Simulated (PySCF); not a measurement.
# [Y(mal)]+: one run

[Y(mal)]+ (doublet). PySCF 2.14.0, UKS PBE0, Y def2-SVP with ECP28, O def2-SVP, C def2-SVP, H def2-SVP; non-relativistic Hamiltonian with scalar-relativistic core potentials where named; density fitting; no spin-orbit coupling. Purpose: one electron added, vertical, doublet.

```python
mol = gto.M(atom='''
Y      0.00000    -0.00000    -0.90495
O      1.29693    -0.00000     0.64518
O     -1.29693     0.00000     0.64518
C      1.21640    -0.00000     1.94561
C     -1.21640     0.00000     1.94561
C     -0.00000     0.00000     2.62313
H      2.17641    -0.00000     2.48447
H     -2.17641     0.00000     2.48447
H     -0.00000    -0.00000     3.71601''',
    basis={'Y': 'def2-SVP', 'O': 'def2-SVP', 'C': 'def2-SVP', 'H': 'def2-SVP'},
    ecp={'Y': 'def2-SVP'},
    charge=1, spin=1)
mf = dft.UKS(mol, xc='PBE0')
mf.grids.atom_grid = (50, 194)
mf = mf.density_fit()  # fitting sets: Y def2-universal-JKFIT, O def2-universal-JKFIT, C def2-universal-JKFIT, H def2-universal-JKFIT
mf.conv_tol = 1e-08; mf.max_cycle = 55
mf.kernel(dm0)  # dm0: converged density of the relaxed state
```

Run from Python with OMP_NUM_THREADS=2; the lines above give its settings. Where DIIS fails, smearing, a level shift and second-order steps follow.
It took 4.6 s on 2 threads of Intel(R) Xeon(R) Platinum 8488C (Sapphire Rapids), with other jobs on the host, from an already converged density.

**Question.** Where do the frontier levels lie, over both spins?

**Answer.** HOMO -8.50 eV, LUMO -6.96 eV. 

**Question.** What are the Mulliken charges and spins?

**Answer.** 
| atom | charge (e) | spin (e) |
| --- | --- | --- |
| Y1 | 1.294 | 0.562 |
| O2 | -0.400 | -0.042 |
| O3 | -0.400 | -0.042 |
| C4 | 0.191 | 0.367 |
| C5 | 0.191 | 0.367 |
| C6 | -0.137 | -0.177 |
| H7 | 0.088 | -0.021 |
| H8 | 0.088 | -0.021 |
| H9 | 0.084 | 0.006 |

**Question.** How does its energy compare with the relaxed singlet of charge +2 in vacuum?

**Answer.** It lies 10.513 eV lower.

Open shells may have lower solutions than the one found.
